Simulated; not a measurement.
Reaction (redistribution): `[NH2][Zn][N]1C[SiH2]1` + `BN([SiH3])[SiH3]` → `[NH2][Zn][N]([SiH3])[SiH3]` + `BN1C[SiH2]1`

Computed with an electronic-structure code on PBE0-D4/def2-TZVP structures; ΔE is electronic, products minus reactants. CCSD(T)/CBS adds triple-zeta CCSD(T) − MP2 to the extrapolated MP2 energy (def2 sets, frozen cores). DFT in def2-TZVPP. Scalar relativity is left out up to krypton. One conformer a species, not always the lowest.

Problem. Is it downhill or uphill in electronic energy at CCSD(T)/CBS, and by how much? (Estimate.)

Solution. Computed: Downhill: ΔE = -5.6 kcal/mol.

Problem. What do these levels give: PBE-D4, revPBE-D4, B97M-V, CAM-B3LYP-D4, CCSD/def2-TZVPP, MP2/def2-QZVPP? (Estimate.)

Solution. Computed: PBE-D4 -6.1, revPBE-D4 -5.9, B97M-V -6.8, CAM-B3LYP-D4 -6.2, CCSD/def2-TZVPP -5.7, MP2/def2-QZVPP -5.1 kcal/mol.

Largest T1 diagnostic among the species: 0.015.

At CCSD(T), def2-SVP lies −1.8 kcal/mol from the extrapolated value and def2-TZVPP −0.0 kcal/mol. In def2-TZVPP, CCSD(T) changes the Hartree–Fock value by +1.0 kcal/mol (the triples alone add +0.1 kcal/mol) and MP2 by +1.5 kcal/mol.

Wall times of runs on species here (10 to 13 atoms): revPBE-D4/def2-TZVPP single point (4 runs), 1.5 to 3.7 s each; PBE0-D4/def2-TZVP vibrational analysis (4 runs), 1.9 to 5.3 min each. They ran on 2 to 4 threads of various AMD EPYC, Arm Neoverse and Intel Xeon processors. The hosts were shared, so the times are rough. The program was a development build.
